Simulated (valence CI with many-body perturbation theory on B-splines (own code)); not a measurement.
# Ac84+: E2 decay

Calculated by valence CI with perturbative core correlation (CI+MBPT): three valence electrons over a frozen Dirac-Fock core [He], radial functions for each j: 11 s, 11 p, 10 d, 8 f, 5 g, 2 h, with the one-electron correlation potential Σ1 (screened to all orders), the two-electron term Σ2, the three-electron term Σ3, Breit, model QED; selected single and double excitations, second order for the rest, scaled by the run's own slope (own B-spline code, finite nucleus).

No measured spectrum was set against this ion. As an estimate, large intervals hold to a few tenths of a per cent, small ones and those within an open d or f shell to about a per cent.

Lines 51 to 86 of 86 in falling wavelength, among levels below 25864 eV, chosen from the decays that carry over 1 % of a level's rate. Wavelengths and rates use the calculated energies. Electric multipoles are in the length gauge with retardation, E1 and E2 with the static RPA response of the core. S is in atomic units (e²a₀⁴ for E2 and M2, e²a₀⁶ for E3), for M1 in squared Bohr magnetons. Weak lines are less certain than strong ones. Lines between different terms over intervals too small for the method are left out, as are lines whose strength nearly cancels. The highest levels of a list are the least certain.

Levels are named by their leading jj configuration (3d3/2^4 stands for four electrons in 3d with j = 3/2), which in mixed levels can hold well under half, so a name can repeat and another be missing. Letters in brackets count levels of one name in rising energy.

```
λ vac (Å)                          Upper                       Lower  Type   A (s⁻¹)  S (a.u.)
   0.6749     (2s 2p1/2 3d5/2) J=5/2 [b]          (2s^2 2p1/2) J=1/2    E2  3.91e+13  2.93e-05
   0.6746  (2p1/2 2p3/2 3p3/2) J=1/2 [a]          (2s^2 2p3/2) J=3/2    E2  2.08e+13  5.20e-06
   0.6746          (2p1/2^2 3d5/2) J=5/2          (2s 2p1/2^2) J=1/2    E2  3.66e+13  2.74e-05
   0.6742  (2p1/2 2p3/2 3d5/2) J=7/2 [a]      (2s 2p1/2 2p3/2) J=5/2    E2  2.16e+12  2.15e-06
   0.6738         (2s 2p3/2 3d5/2) J=1/2          (2s^2 2p3/2) J=3/2    E2  2.76e+13  6.85e-06
   0.6735      (2p1/2 2p3/2 3d5/2) J=9/2      (2s 2p1/2 2p3/2) J=5/2    E2  3.93e+13  4.86e-05
   0.6730      (2p3/2^2 3d5/2) J=5/2 [b]          (2s 2p3/2^2) J=1/2    E2  3.80e+13  2.81e-05
   0.6726  (2p1/2 2p3/2 3d5/2) J=7/2 [a]  (2s 2p1/2 2p3/2) J=3/2 [a]    E2  3.56e+13  3.50e-05
   0.6718     (2s 2p3/2 3d5/2) J=7/2 [b]          (2s^2 2p3/2) J=3/2    E2  2.80e+13  2.74e-05
   0.6717          (2p3/2^2 3d5/2) J=9/2          (2s 2p3/2^2) J=5/2    E2  3.97e+13  4.85e-05
   0.6717          (2p3/2^2 3d5/2) J=7/2          (2s 2p3/2^2) J=5/2    E2  2.50e+13  2.45e-05
   0.6428             (2s^2 4p3/2) J=3/2          (2s^2 2p3/2) J=3/2    E2  1.78e+12  6.96e-07
   0.6404          (2p1/2^2 4f7/2) J=7/2       (2p1/2^2 2p3/2) J=3/2    E2  2.13e+13  1.64e-05
   0.6403     (2s 2p1/2 4f7/2) J=7/2 [b]  (2s 2p1/2 2p3/2) J=3/2 [b]    E2  1.26e+13  9.69e-06
   0.6403         (2s 2p1/2 4f7/2) J=5/2      (2s 2p1/2 2p3/2) J=1/2    E2  1.48e+13  8.54e-06
   0.6371         (2s 2p1/2 4f7/2) J=9/2      (2s 2p1/2 2p3/2) J=5/2    E2  2.05e+13  1.92e-05
   0.6369     (2s 2p1/2 4f7/2) J=7/2 [a]  (2s 2p1/2 2p3/2) J=3/2 [a]    E2  1.50e+13  1.12e-05
   0.6361             (2s^2 4f7/2) J=7/2          (2s^2 2p3/2) J=3/2    E2  2.07e+13  1.54e-05
   0.5746          (2p1/2^2 5f7/2) J=7/2       (2p1/2^2 2p3/2) J=3/2    E2  1.45e+13  6.48e-06
   0.5745     (2s 2p1/2 5f7/2) J=7/2 [b]  (2s 2p1/2 2p3/2) J=3/2 [b]    E2  8.34e+12  3.73e-06
   0.5745         (2s 2p1/2 5f7/2) J=5/2      (2s 2p1/2 2p3/2) J=1/2    E2  9.78e+12  3.28e-06
   0.5719         (2s 2p1/2 5f7/2) J=9/2      (2s 2p1/2 2p3/2) J=5/2    E2  1.44e+13  7.89e-06
   0.5718     (2s 2p1/2 5f7/2) J=7/2 [a]  (2s 2p1/2 2p3/2) J=3/2 [a]    E2  1.07e+13  4.67e-06
   0.5711             (2s^2 5f7/2) J=7/2          (2s^2 2p3/2) J=3/2    E2  1.45e+13  6.30e-06
   0.5469         (2s 2p1/2 4p3/2) J=5/2          (2s 2p1/2^2) J=1/2    E2  2.15e+12  5.64e-07
   0.5446             (2s^2 4p3/2) J=3/2          (2s^2 2p1/2) J=1/2    E2  2.66e+12  4.55e-07
   0.5442     (2s 2p1/2 4f5/2) J=5/2 [a]          (2s 2p1/2^2) J=1/2    E2  8.36e+12  2.14e-06
   0.5433     (2s 2p1/2 4f5/2) J=5/2 [b]          (2s 2p1/2^2) J=1/2    E2  1.20e+13  3.05e-06
   0.5433         (2s 2p1/2 4f5/2) J=3/2          (2s 2p1/2^2) J=1/2    E2  2.06e+13  3.49e-06
   0.5410             (2s^2 4f5/2) J=5/2          (2s^2 2p1/2) J=1/2    E2  1.64e+13  4.07e-06
   0.5371          (2p1/2^2 4d3/2) J=3/2          (2s 2p1/2^2) J=1/2    E2  7.27e+12  1.16e-06
   0.4955     (2s 2p1/2 5f5/2) J=5/2 [a]          (2s 2p1/2^2) J=1/2    E2  5.99e+12  9.59e-07
   0.4947     (2s 2p1/2 5f5/2) J=5/2 [b]          (2s 2p1/2^2) J=1/2    E2  8.47e+12  1.34e-06
   0.4947         (2s 2p1/2 5f5/2) J=3/2          (2s 2p1/2^2) J=1/2    E2  1.47e+13  1.56e-06
   0.4943             (2s^2 5p3/2) J=3/2          (2s^2 2p1/2) J=1/2    E2  1.35e+12  1.42e-07
   0.4928             (2s^2 5f5/2) J=5/2          (2s^2 2p1/2) J=1/2    E2  1.19e+13  1.85e-06
```

Cost: the calculation behind this took 33 s (wall time) on one thread of AMD EPYC 9R45 (Zen 5). The host was shared with other jobs, which can slow a run.
